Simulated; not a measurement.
Reactions of CdH₃NS (`[NH2][Cd][SH]`).

Gas-phase electronic energies from the program, PBE0-D4/def2-TZVP geometries. CCSD(T)/CBS adds triple-zeta CCSD(T) − MP2 to the extrapolated MP2 energy (def2 sets, frozen cores). This one scheme is used for every species. def2 core potentials past Kr. For Cd, Sb, Y outer-core shells are correlated without core-valence functions, which leaves a few kJ/mol of doubt a bond. One conformer a species, not always the lowest.

```json
{"reaction": "`[NH2][Cd][SH]` + `CNC` → `C[N](C)[Cd][SH]` + NH₃", "CCSD/CBS(def2) (kJ/mol)": "14"}
{"reaction": "`[NH2][Cd][SH]` + `C[N](C)[Y]([NH2])[F]` → `C[N](C)[Cd][SH]` + `[NH2][Y]([NH2])[F]`", "CCSD/CBS(def2) (kJ/mol)": "10"}
{"reaction": "`[NH2][Cd][SH]` + `[SiH3]N([SiH3])[Si]Cl` → `[SH][Cd][Cl]` + `N[Si]N([SiH3])[SiH3]`", "CCSD/CBS(def2) (kJ/mol)": "-97"}
{"reaction": "`[NH2][Cd][SH]` + CH₄ → `[CH3][Cd][SH]` + NH₃", "CCSD/CBS(def2) (kJ/mol)": "10"}
{"reaction": "`[NH2][Cd][SH]` + CH₃OH → `C[O][Cd][NH2]` + H₂S", "CCSD/CBS(def2) (kJ/mol)": "98"}
{"reaction": "`[NH2][Cd][SH]` + `CO[CH2][SbH2]` → `C[O][Cd][NH2]` + `S[CH2][SbH2]`", "CCSD/CBS(def2) (kJ/mol)": "68"}
{"reaction": "`[NH2][Cd][SH]` + H–F → `[NH2][Cd][F]` + H₂S", "CCSD/CBS(def2) (kJ/mol)": "54"}
{"reaction": "`[NH2][Cd][SH]` + `BO[SiH2]SC` → `C[S][Cd][NH2]` + `BO[SiH2]S`", "CCSD/CBS(def2) (kJ/mol)": "15"}
{"reaction": "`[NH2][Cd][SH]` + `[CH3][Cd][CH](C)C` → `[CH3][Cd][SH]` + `C[CH](C)[Cd][NH2]`", "CCSD/CBS(def2) (kJ/mol)": "-11"}
{"reaction": "`[NH2][Cd][SH]` + `CO[SiH](F)O[SiH3]` → `[NH2][Cd][O][SiH3]` + `CO[SiH](F)S`", "CCSD/CBS(def2) (kJ/mol)": "144"}
```

Problem. Give the CCSD(T)/CBS values in the same order. (An estimate is asked.)

Solution. Computed: 12, 11, -91, 10, 96, 65, 56, 15, -11, 140 kJ/mol.

Largest T1 diagnostic: 0.016, for `[NH2][Cd][F]`.

Wall times of runs on species here (2 to 15 atoms): PBE0-D4/def2-TZVP relaxation (26 runs), 0.6 to 97 s each on 2 to 4 threads, plus one NVIDIA H100 GPU for 5 of the runs; PBE0-D4/def2-TZVP vibrational analysis (20 runs), 1.2 s to 4.2 min each on 2 to 4 threads, plus one NVIDIA H100 GPU for one of the runs. They ran on various AMD EPYC, Arm Neoverse and Intel Xeon processors (where recorded). Some hosts and some GPUs were shared with other jobs. The program was a development build.
